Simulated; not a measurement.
def2 core potentials replace the inner electrons of Sn.

Cartesian coordinates (Å):
SMILES: C=[CH][Sn]([N](C)C)([N](C)C)[N](C)C
```xyz
33

C      0.7654     1.5100     2.9571
C     -0.1733     0.7068     2.4476
Sn    -0.1296     0.0985     0.4050
N     -0.8947     1.3584    -0.9997
C     -2.3182     1.4081    -1.2036
C     -0.2259     2.6093    -1.2419
N      1.8268     0.0078    -0.1732
C      2.1261    -0.1249    -1.5751
C      2.8133    -0.5913     0.6843
N     -1.2810    -1.5658     0.1486
C     -1.4679    -2.5090     1.2163
C     -1.3441    -2.1521    -1.1644
H      0.7264     1.8599     3.9960
H      1.6186     1.8587     2.3638
H     -1.0106     0.3910     3.0813
H     -2.7775     0.4393    -0.9538
H     -2.8240     2.1875    -0.5926
H     -2.5575     1.6291    -2.2627
H     -0.6015     3.4417    -0.6072
H      0.8559     2.5132    -1.0592
H     -0.3555     2.9282    -2.2951
H      3.0652     0.4045    -1.8325
H      1.3210     0.3123    -2.1857
H      2.2560    -1.1813    -1.8971
H      2.5354    -0.4844     1.7445
H      3.7998    -0.1023     0.5557
H      2.9691    -1.6750     0.4886
H     -2.4667    -2.9851     1.1529
H     -1.4102    -2.0142     2.1989
H     -0.7223    -3.3342     1.2192
H     -2.3315    -2.6238    -1.3399
H     -0.5778    -2.9392    -1.3358
H     -1.2095    -1.3815    -1.9401
```
Charge 0, spin multiplicity 1.

### Question
What is the computed HOMO, LUMO and dipole moment (CAM-B3LYP-D3(BJ)/def2-SVP // PBE0-D3(BJ)/def2-SVP)?

### Answer

- HOMO = -6.87 eV
- LUMO = 0.71 eV
- dipole moment = 1.17 D
